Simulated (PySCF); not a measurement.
`O=C1OC[C@H](F)O1` (C3H3FO3): gas-phase deprotonation enthalpies at several levels

Atom numbers as in the mapped SMILES `[O:1]=[C:2]1[O:3][CH2:4][C@H:5]([F:6])[O:7]1`.

All levels share the PBE0-D3(BJ)/ma-def2-SVP structures and the GFN2-xTB thermal terms; only the single-point energies (PySCF) change. Values are gas-phase deprotonation enthalpies (298 K, kJ/mol).

```csv
level,C4,C5,time
PBE0-D3(BJ)/ma-def2-TZVP,1564,1580,–
PBE0-D3(BJ)/pcseg-1,1571,1585,16 s
B97-2/ma-def2-TZVP,1573,1588,62 s
PBE0-D3(BJ)/def2-SV(P),1595,1614,14 s
PBE0-D3(BJ)/def2-SVP,1601,1620,15 s
PBE0-D3(BJ)/cc-pVDZ,1603,1619,18 s
PBE0-D3(BJ)/6-31G*,1621,1635,14 s
```

Times are wall times for all single points of a level on 1 thread of Arm Neoverse N1, a shared host; the dash marks the run that also made the structures.

The widest spread is that of C4: 56 kJ/mol, from 1564 to 1621.

Bases without diffuse functions serve anions poorly.

Differences come from unrounded values, so a last digit can differ from that of the printed terms.
